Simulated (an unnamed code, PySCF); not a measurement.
1,2-dichlorocyclobutene (C₄H₄Cl₂), SMILES ClC1=C(Cl)CC1. Atoms are numbered in the order given.

```xyz
10

Cl    -1.8672     0.0000     0.9885
C     -0.6722     0.0000    -0.2407
C      0.6722     0.0000    -0.2407
Cl     1.8672     0.0000     0.9885
C      0.7859     0.0000    -1.7495
C     -0.7859     0.0000    -1.7495
H      1.2475     0.9002    -2.1851
H      1.2475    -0.9002    -2.1851
H     -1.2475    -0.9002    -2.1851
H     -1.2475     0.9002    -2.1851
```
Charge 0, spin multiplicity 1.

The structure is a stationary point at B3LYP-D3(BJ)/def2-SVP.

Two levels are set side by side: PBE-D3(BJ)/def2-SVP (unnamed code) and B3LYP-D3(BJ)/def2-SVP (unnamed code). Each level has its own optimised geometry; the coordinates shown are those of the second. Frequencies come from the Hessian of PySCF at each geometry. Differences are taken from unrounded values.

```csv
quantity,B3LYP-D3(BJ)
mean bond length (Å),1.378
bond Cl1–C2 (Å),1.714
bond C2–C3 (Å),1.344
bond C2–C6 (Å),1.513
bond C3–Cl4 (Å),1.714
bond C3–C5 (Å),1.513
bond C5–C6 (Å),1.572
bond C5–H7 (Å),1.101
bond C5–H8 (Å),1.101
bond C6–H9 (Å),1.101
bond C6–H10 (Å),1.101
highest harmonic wavenumber (cm⁻¹),3118
mean harmonic wavenumber (cm⁻¹),1255
zero-point energy (kcal/mol),43.06
```

**Question.** What does PBE-D3(BJ) give, and how far is it from B3LYP-D3(BJ)? (Estimate from the structure and the level; the computed values follow.)

**Answer.** 
```
quantity                            PBE-D3(BJ)  PBE-D3(BJ) minus B3LYP-D3(BJ)
----------------------------------  ----------  -----------------------------
mean bond length (Å)                     1.382                          0.004
bond Cl1–C2 (Å)                          1.714                         -0.001
bond C2–C3 (Å)                           1.357                          0.012
bond C2–C6 (Å)                           1.514                          0.001
bond C3–Cl4 (Å)                          1.714                         -0.001
bond C3–C5 (Å)                           1.514                          0.001
bond C5–C6 (Å)                           1.571                         -0.001
bond C5–H7 (Å)                           1.110                          0.008
bond C5–H8 (Å)                           1.110                          0.008
bond C6–H9 (Å)                           1.110                          0.008
bond C6–H10 (Å)                          1.110                          0.008
highest harmonic wavenumber (cm⁻¹)        3055                            -63
mean harmonic wavenumber (cm⁻¹)           1222                            -33
zero-point energy (kcal/mol)             41.93                          -1.13
```

Exact exchange shortens and stiffens bonds; PBE has none. Differences between two approximate levels are no errors against the true value.
